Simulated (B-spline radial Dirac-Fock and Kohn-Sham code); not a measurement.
Po: input and output of one calculation

ΔSCF core binding energies without Breit or QED terms, calculated with a radial atomic solver. Keys: rel is the Hamiltonian (dirac, or spin-free x2c and nr, where L3 and M5 stand for the whole 2p and 3d shells), method is hf or an exchange,correlation pair (spin-unpolarised, also for the hole states), nuc the nuclear model, radius_factor scales its radius, rmax is the box in bohr, h the logarithmic mesh step, order the B-spline order, points the quadrature points per cell, c_factor scales the speed of light, and damp, ndamp, maxit and tol steer the iteration. The run stops when the commutator error falls below 10·tol·max(1, Z/10), or the numerical noise floor, and the energy has settled to about 1e-8 Ha; the virial ratio is −V/T.

Input (task.json):

```json
{"items": [{"Z": 84, "q": 0, "cfg": [[1, 0, 2], [2, 0, 2], [2, 1, 6], [3, 0, 2], [3, 1, 6], [3, 2, 10], [4, 0, 2], [4, 1, 6], [4, 2, 10], [4, 3, 14], [5, 0, 2], [5, 1, 6], [5, 2, 10], [6, 0, 2], [6, 1, 4]], "A": 209, "rrms": 5.5628, "do": "settings", "holes": ["K", "L3", "M5"],
  "settings": [{"rel": "dirac", "method": "hf", "nuc": "fermi", "radius_factor": 1.0, "rmax": 45.0, "h": 0.3, "order": 4, "points": 10, "c_factor": 1.0, "maxit": 58, "damp": 0.5, "ndamp": 3, "tol": 1e-08}]}]}
```

Command: `python xray2_run.py task.json out`

Ground-state iterations:

```
iter   energy (Ha)        error
   1   -22229.50336922  2.33e+00
   2   -22230.27481049  2.03e-01
   3   -22230.73150773  3.82e-02
   4   -22230.73499125  1.68e-02
   5   -22230.73543025  1.40e-03
   6   -22230.73546061  7.92e-04
   7   -22230.73546875  2.23e-04
   8   -22230.73546962  1.88e-05
   9   -22230.73546963  2.55e-06
  10   -22230.73546963  4.93e-07
```

The ground state converged in 10 iterations, with total energy -22230.73547 Ha, virial ratio 1.85259 and highest orbital energy -8.22 eV. ΔSCF binding energies: K (1s) 93638.6 eV, L3 (2p3/2) 13859.9 eV, M5 (3d5/2) 2692.0 eV.

Question: One setting is unsound. Which, and why?

Answer: order is too low for an accurate radial basis. With the default settings (Dirac Hartree-Fock): The ground state converged in 10 iterations, with total energy -22230.88579 Ha, virial ratio 1.85259 and highest orbital energy -8.22 eV. ΔSCF binding energies: K (1s) 93638.5 eV, L3 (2p3/2) 13859.8 eV, M5 (3d5/2) 2691.9 eV.
